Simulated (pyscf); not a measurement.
# Hydrogen shift: O=Nb(OH)(OH)–OH -> O=Nb(OH)(OH)–OH

Gas phase, singlet surface, charge 0. Bonds broken: O3–H6. Bonds formed: O1–H6. Single points on ωB97X-D3(BJ)/def2-SVP structures (PySCF, gas phase).

Transition state (Å):

```xyz
8

O     -0.4241     0.8439     1.6306
Nb    -0.2709    -0.2531     0.2236
O      0.8594     0.9874    -0.4016
O     -1.8516    -0.4809    -0.7911
O      0.5126    -1.9334     0.6014
H      0.4054     1.3645     0.7652
H     -2.5654     0.0165    -1.1987
H      1.2600    -2.3337     1.0532
```

One imaginary mode, 2003i cm⁻¹; descent along it reached the two sides named.

| bond | change | reactant side (Å) | saddle | product side |
|---|---|---|---|---|
| O3–H6 | breaks | 0.962 | 1.308 | 3.2 |
| O1–H6 | forms | 3.2 | 1.307 | 0.962 |

Electronic energies relative to the reactant's lowest minimum found (kcal/mol):

```json
[
 {"level": "ωB97X-D3(BJ)/def2-TZVP", "barrier": "49.9", "reaction energy": "0.0", "reverse barrier": "49.9"},
 {"level": "PBE/def2-TZVP", "barrier": "42.7", "reaction energy": "0.0", "reverse barrier": "42.7"},
 {"level": "r²SCAN/def2-TZVP", "barrier": "45.5", "reaction energy": "0.0", "reverse barrier": "45.5"},
 {"level": "B3LYP-D3(BJ)/def2-TZVP", "barrier": "48.7", "reaction energy": "0.0", "reverse barrier": "48.7"},
 {"level": "PBE0-D3(BJ)/def2-TZVP", "barrier": "46.8", "reaction energy": "0.0", "reverse barrier": "46.8"},
 {"level": "M06-2X/def2-TZVP", "barrier": "50.0", "reaction energy": "0.0", "reverse barrier": "50.0"},
 {"level": "ωB97M-D3(BJ)/def2-TZVP", "barrier": "49.7", "reaction energy": "0.0", "reverse barrier": "49.7"},
 {"level": "HF/def2-TZVP", "barrier": "62.3", "reaction energy": "0.0", "reverse barrier": "62.3"}
]
```

With ωB97M-D3(BJ)/def2-TZVP energies and thermal terms (ideal gas, 1 atm, RRHO with modes under 100 cm⁻¹ raised to 100, one conformer, R ln 2 for chiral ones without a mode under 150 cm⁻¹), in kcal/mol:

```csv
T (K),ΔH‡,ΔG‡,ΔH,ΔG
298,47.0,46.9,0.0,0.0
600,46.2,47.2,0.0,0.0
900,45.7,47.8,0.0,0.0
1200,45.3,48.5,0.0,0.0
```

At the saddle there is also a short H–Nb contact that neither side keeps: the hydrogen passes between two oxygens bound to the same Nb, in a four-membered ring. The contact alone doesn't show that Nb assists the step. One saddle was located; it need not be the lowest between these sides. Elements past Kr carry the def2 core potentials, without spin-orbit coupling.
